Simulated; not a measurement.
The nuclear charge of the seaborgium ion Sg2+ is varied continuously with 104 electrons held in [Rn] 5f14 6d3 7s1. Method: Dirac Kohn-Sham, PBEsol, spin-unpolarised, spherical densities, point nucleus; open shells fill j = l - 1/2 first; computed with a radial shooting solver on a logarithmic mesh with Libxc functionals. By the Hellmann-Feynman theorem dE/dZ = E(electron-nucleus)/Z, the electronic potential at the nucleus.

| Z | E (hartree) | E(electron-nucleus)/Z (hartree) | HOMO | e(HOMO) (eV) | <r> HOMO (bohr) |
|---|---|---|---|---|---|
| 105 | -39783.5348 | -1023.96 | 6d3/2 | -10.177 | 2.275 |
| 105.2 | -39988.7442 | -1028.13 | 6d3/2 | -12.138 | 2.209 |
| 105.4 | -40194.7896 | -1032.32 | 6d3/2 | -14.187 | 2.150 |
| 105.6 | -40401.6755 | -1036.54 | 6d3/2 | -16.317 | 2.097 |
| 105.8 | -40609.4063 | -1040.77 | 6d3/2 | -18.524 | 2.049 |
| 106 | -40817.9867 | -1045.03 | 6d3/2 | -20.803 | 2.005 |
| 106.2 | -41027.4212 | -1049.32 | 6d3/2 | -23.152 | 1.964 |
| 106.4 | -41237.7147 | -1053.62 | 6d3/2 | -25.567 | 1.926 |
| 106.6 | -41448.8721 | -1057.95 | 7s1/2 | -27.666 | 2.529 |
| 106.8 | -41660.8983 | -1062.31 | 7s1/2 | -29.790 | 2.488 |
| 107 | -41873.7985 | -1066.69 | 7s1/2 | -31.962 | 2.449 |

The central difference of E at Z = 106 is -1045.037 hartree, to compare with the third column; the second derivative is -21.4 hartree.

Cost: 11 timed runs behind this took 0.21 to 0.23 s of wall time each (median 0.21 s), on one thread (processor not recorded).
